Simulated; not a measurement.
Values are calculated unless marked as measured or tabulated.
The rhodium ion Rh2+, configuration [Kr] 4d7.

Level of theory: Dirac Kohn-Sham, PBEsol, spin-unpolarised, spherical densities, point nucleus; open shells are shared between the two j in proportion to 2j + 1 (a radial shooting solver on a logarithmic mesh with Libxc functionals).

Energy parts (Ry):
total: -9563.29045
kinetic: 9969.62004
electron-nucleus: -23092.40925
Hartree: 3831.06450
exchange-correlation: -271.56574

Orbitals (lengths in bohr, moments of r in powers of bohr; r(90%) holds 90 % of the orbital's charge):
| orbital | occ. | eigenvalue (Ry) | <r^2> | <1/r> | r(90%) | small-component weight |
|---|---|---|---|---|---|---|
| 1s1/2 | 2 | -1692.977 | 0.001439 | 47.04 | 0.0585 | 2.71e-02 |
| 2s1/2 | 2 | -246.7286 | 0.02370 | 10.78 | 0.219 | 5.62e-03 |
| 2p1/2 | 2 | -228.5905 | 0.01778 | 10.77 | 0.197 | 5.63e-03 |
| 2p3/2 | 4 | -217.9708 | 0.01912 | 10.17 | 0.204 | 5.42e-03 |
| 3s1/2 | 2 | -45.34840 | 0.1748 | 3.741 | 0.576 | 1.55e-03 |
| 3p1/2 | 2 | -38.25039 | 0.1709 | 3.645 | 0.579 | 1.50e-03 |
| 3p3/2 | 4 | -36.42305 | 0.1805 | 3.501 | 0.594 | 1.44e-03 |
| 3d3/2 | 4 | -23.84589 | 0.1624 | 3.330 | 0.586 | 1.33e-03 |
| 3d5/2 | 6 | -23.48536 | 0.1653 | 3.292 | 0.591 | 1.31e-03 |
| 4s1/2 | 2 | -7.59358 | 1.083 | 1.412 | 1.42 | 3.80e-04 |
| 4p1/2 | 2 | -5.42964 | 1.274 | 1.292 | 1.56 | 3.28e-04 |
| 4p3/2 | 4 | -5.13884 | 1.348 | 1.247 | 1.61 | 3.12e-04 |
| 4d3/2 | 2.8 | -1.91107 | 2.460 | 0.9319 | 2.26 | 1.86e-04 |
| 4d5/2 | 4.2 | -1.87821 | 2.516 | 0.9207 | 2.29 | 1.82e-04 |

The highest occupied level is 4d5/2 at -25.554 eV. Summed over all electrons, <r^2> = 30.78 bohr^2, which gives a Langevin (diamagnetic) susceptibility term of -24.4 x 10^-6 cm^3/mol. The density falls to 0.001 e/bohr^3 at r = 3.42 bohr.

The run behind this took 0.11 s of wall time on one thread of Arm Neoverse V2. The host was shared with other jobs.
